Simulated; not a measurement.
All-electron atom: Np87+ in [He] 2s2 2p2. All-electron calculation, Dirac Kohn-Sham, PBE, spin-unpolarised, spherical densities, point nucleus; open shells fill j = l - 1/2 first. Program: a radial shooting solver on a logarithmic mesh with Libxc functionals.

Normalised radial functions P(r) = r R(r) (large component), r in bohr:

```
   r/bohr * 1s1/2 (the largest magnitude, 7.05, reaches the edge; | marks zero)
 0.001547 |                             *
 0.001921 |                                 *
 0.002365 |                                     *
 0.002935 |                                         *
 0.003613 |                                             *
 0.004449 |                                                 *
 0.005521 |                                                    *
 0.006798 |                                                      *
 0.008437 |                                                      *
  0.01039 |                                                     *
  0.01289 |                                                 *
  0.01587 |                                           *
   0.0197 |                                   *
  0.02426 |                           *
  0.02986 |                  *
  0.03706 |           *
  0.04563 |     *
  0.05664 |  *
  0.06973 |*
  0.08654 *
   0.1066 *
   0.1322 *
   0.1628 *
   0.2005 *
   0.2488 *
   0.3063 *
   0.3802 *
```

1s1/2: eigenvalue -130150 eV, 0 radial nodes, <r> = 0.0134 bohr, 90 % of the charge inside 0.0248 bohr.

The run behind this needed 0.05 s of wall time on one thread (processor not recorded).
